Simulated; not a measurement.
Cl5+, configuration [Ne] 3s2.

Method: scalar-relativistic Kohn-Sham, LDA (Slater exchange, VWN5 correlation), spin-unpolarised, spherical densities, finite nucleus; Fermi nuclear charge, rms radius 3.3654 fm; computed with a radial shooting solver on a logarithmic mesh with Libxc functionals.

Energy parts (hartree):
part                       energy
total                  -452.86206
kinetic                 454.72957
electron-nucleus      -1043.69244
Hartree                 160.52841
exchange-correlation    -24.42760

Orbitals (lengths in bohr, moments of r in powers of bohr; r(90%) holds 90 % of the orbital's charge):
orbital  occ.  eigenvalue (hartree)  r(90%)   <1/r>
1s          2             -104.0193   0.163   16.63
2s          2             -12.34320   0.693   3.316
2p          6             -10.15336   0.670   3.225
3s          2              -3.29097    1.92   1.072
3p          0              -2.75666    2.06  0.9921
3d          0              -2.00058    2.28  0.8182
4s          0              -1.42107    3.89  0.5149
4f          0              -0.89324    4.43  0.3782

The highest occupied level is 3s at -89.552 eV. The density falls to 0.001 e/bohr^3 at r = 2.57 bohr.

The calculation behind this took 1.9 s of wall time on one thread (processor not recorded).
